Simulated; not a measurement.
Born–Oppenheimer molecular dynamics of C$_{2}$H$_{4}$AlNOS (10 atoms, charge 0, multiplicity 1). It starts from a relaxed structure.

Computed with an electronic-structure code, RKS r2SCAN/STO-3G.

```json
{"ensemble": "NVE (Milne-controlled integrator)", "time step": "0.5 fs", "steps asked": "249", "starting velocities drawn for": "500 K", "seed": "806971"}
```

Frames 1 fs apart, positions in Å.

Velocities at 30.0 fs (Å/ps):

```
N 2.77 -3.83 -0.73
C -4.15 8.39 1.92
O -2.45 -2.72 -0.63
C -1.62 0.64 2.36
Al 0.97 2.04 5.24
S 0.83 -0.73 -5.53
H -16.31 -36.86 1.29
H 23.04 5.96 7.22
H 11.58 -16.24 -9.15
H -1.46 4.46 5.16
```

```xyz
10
Properties=species:S:1:pos:R:3 time_fs=30.0 energy_less_start_eV=0.183 T=323
N 0.010 0.827 2.498
C 0.060 0.501 1.194
O -0.653 -0.670 0.802
C -0.475 -1.062 -0.619
Al 0.537 0.200 -1.645
S 0.906 1.497 -0.079
H 0.432 1.772 2.478
H -1.491 -1.176 -1.039
H -0.007 -2.061 -0.696
H 0.955 0.290 -3.100
10
Properties=species:S:1:pos:R:3 time_fs=31.0 energy_less_start_eV=0.272 T=237
N 0.013 0.823 2.497
C 0.055 0.510 1.196
O -0.655 -0.673 0.802
C -0.477 -1.061 -0.617
Al 0.538 0.202 -1.640
S 0.907 1.496 -0.085
H 0.421 1.745 2.481
H -1.470 -1.171 -1.031
H 0.004 -2.077 -0.702
H 0.953 0.295 -3.093
10
Properties=species:S:1:pos:R:3 time_fs=32.0 energy_less_start_eV=0.285 T=224
N 0.014 0.816 2.495
C 0.051 0.518 1.198
O -0.658 -0.675 0.801
C -0.478 -1.061 -0.615
Al 0.539 0.204 -1.635
S 0.908 1.496 -0.090
H 0.426 1.744 2.489
H -1.460 -1.169 -1.026
H 0.011 -2.089 -0.703
H 0.950 0.298 -3.082
10
Properties=species:S:1:pos:R:3 time_fs=33.0 energy_less_start_eV=0.220 T=287
N 0.014 0.808 2.492
C 0.046 0.525 1.200
O -0.659 -0.678 0.801
C -0.477 -1.062 -0.614
Al 0.540 0.206 -1.631
S 0.909 1.496 -0.095
H 0.443 1.766 2.502
H -1.464 -1.170 -1.024
H 0.012 -2.094 -0.698
H 0.946 0.301 -3.069
10
Properties=species:S:1:pos:R:3 time_fs=34.0 energy_less_start_eV=0.197 T=310
N 0.014 0.799 2.489
C 0.042 0.532 1.200
O -0.661 -0.680 0.802
C -0.475 -1.063 -0.613
Al 0.541 0.207 -1.626
S 0.910 1.497 -0.100
H 0.466 1.797 2.519
H -1.481 -1.174 -1.027
H 0.007 -2.089 -0.688
H 0.941 0.304 -3.055
10
Properties=species:S:1:pos:R:3 time_fs=35.0 energy_less_start_eV=0.246 T=262
N 0.014 0.791 2.487
C 0.037 0.538 1.199
O -0.662 -0.682 0.802
C -0.472 -1.065 -0.612
Al 0.541 0.209 -1.621
S 0.911 1.498 -0.104
H 0.488 1.819 2.539
H -1.503 -1.181 -1.030
H -0.002 -2.078 -0.672
H 0.938 0.306 -3.042
10
Properties=species:S:1:pos:R:3 time_fs=36.0 energy_less_start_eV=0.304 T=207
N 0.014 0.785 2.485
C 0.032 0.543 1.197
O -0.663 -0.683 0.804
C -0.470 -1.067 -0.613
Al 0.542 0.210 -1.617
S 0.913 1.499 -0.108
H 0.503 1.822 2.561
H -1.524 -1.190 -1.032
H -0.014 -2.066 -0.653
H 0.935 0.308 -3.033
10
Properties=species:S:1:pos:R:3 time_fs=37.0 energy_less_start_eV=0.301 T=209
N 0.015 0.780 2.483
C 0.027 0.547 1.193
O -0.663 -0.684 0.805
C -0.469 -1.069 -0.614
Al 0.542 0.210 -1.613
S 0.914 1.501 -0.111
H 0.510 1.803 2.582
H -1.535 -1.198 -1.030
H -0.026 -2.058 -0.631
H 0.934 0.309 -3.029
10
Properties=species:S:1:pos:R:3 time_fs=38.0 energy_less_start_eV=0.230 T=278
N 0.016 0.778 2.483
C 0.022 0.549 1.187
O -0.663 -0.685 0.807
C -0.469 -1.071 -0.615
Al 0.542 0.211 -1.609
S 0.916 1.503 -0.114
H 0.508 1.762 2.602
H -1.534 -1.207 -1.024
H -0.034 -2.060 -0.608
H 0.934 0.311 -3.029
10
Properties=species:S:1:pos:R:3 time_fs=39.0 energy_less_start_eV=0.172 T=333
N 0.018 0.776 2.483
C 0.017 0.551 1.181
O -0.662 -0.684 0.809
C -0.471 -1.073 -0.617
Al 0.542 0.211 -1.605
S 0.918 1.506 -0.116
H 0.502 1.710 2.621
H -1.522 -1.214 -1.014
H -0.038 -2.072 -0.583
H 0.935 0.312 -3.034
10
Properties=species:S:1:pos:R:3 time_fs=40.0 energy_less_start_eV=0.212 T=295
N 0.018 0.774 2.482
C 0.012 0.552 1.174
O -0.662 -0.683 0.811
C -0.474 -1.074 -0.620
Al 0.542 0.210 -1.602
S 0.920 1.509 -0.118
H 0.498 1.661 2.640
H -1.502 -1.222 -1.003
H -0.039 -2.092 -0.560
H 0.937 0.313 -3.040
10
Properties=species:S:1:pos:R:3 time_fs=41.0 energy_less_start_eV=0.287 T=223
N 0.018 0.770 2.482
C 0.008 0.552 1.167
O -0.661 -0.682 0.813
C -0.478 -1.076 -0.622
Al 0.541 0.209 -1.599
S 0.922 1.513 -0.119
H 0.506 1.631 2.660
H -1.484 -1.229 -0.994
H -0.039 -2.112 -0.538
H 0.939 0.313 -3.046
```

Of the whole run (124 fs, mean temperature of the second half 239 K): The conserved energy stayed within 0.028 meV per atom of its start (net change 0.0076 meV per atom), so the integration is sound. The temperature averaged 0.48 of the 500 K drawn at the start: a run that starts near a minimum puts about half its kinetic energy into the potential. A run of 0.12 ps of so small a system gives no equilibrium averages. Limits of this set-up: minimal basis.

Run time: 8.6 min on 1 thread of Intel(R) Xeon(R) Platinum 8488C (Sapphire Rapids), on a shared host, peak memory 0.11 GiB.
